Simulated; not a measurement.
Task: Isoelectronic series with 41 electrons, each ion in its NIST ground configuration. All-electron calculation, Dirac Kohn-Sham, PBE, spin-unpolarised, spherical densities, finite nucleus; open shells are shared between the two j in proportion to 2j + 1; Fermi nuclear charge, rms radius of each element as measured or else 0.836 A^(1/3) + 0.57 fm. Program: a radial shooting solver on a logarithmic mesh with Libxc functionals. Total energies (hartree) and mean radii <r> (bohr) (* marks an orbital that is empty in some or all of the ions):

| ion | configuration | E (hartree) | 4d5/2 | 4d3/2 | 5s1/2* | 4p3/2 |
|---|---|---|---|---|---|---|
| Nb | [Kr] 4d4 5s1 | -3820.06212 | 2.230 | 2.195 | 3.730 | 1.314 |
| La16+ | [Kr] 4d5 | -8403.4775 | 0.6921 | 0.6856 | 1.194 | 0.6614 |
| Tb24+ | [Kr] 4d5 | -11463.2509 | 0.5388 | 0.5325 | 0.9202 | 0.5310 |
| Ta32+ | [Kr] 4d5 | -15077.3633 | 0.4428 | 0.4364 | 0.7485 | 0.4436 |
| Tl40+ | [Kr] 4d5 | -19292.1949 | 0.3764 | 0.3697 | 0.6286 | 0.3806 |
| Ac48+ | [Kr] 4d5 | -24170.3849 | 0.3274 | 0.3204 | 0.5391 | 0.3329 |
| Bk56+ | [Kr] 4d5 | -29799.5128 | 0.2897 | 0.2822 | 0.4689 | 0.2953 |
| Db64+ | [Kr] 4d5 | -36304.8139 | 0.2597 | 0.2518 | 0.4119 | 0.2649 |

Estimate the row of In8+ ([Kr] 4d5).

Result: E (hartree) -5863.84186; 4d5/2 0.9910; 4d3/2 0.9831; 5s1/2* 1.729; 4p3/2 0.8809.

Run times: 9 timed runs behind this needed 0.08 to 0.1 s of wall time each (median 0.09 s), on one thread (processor not recorded).
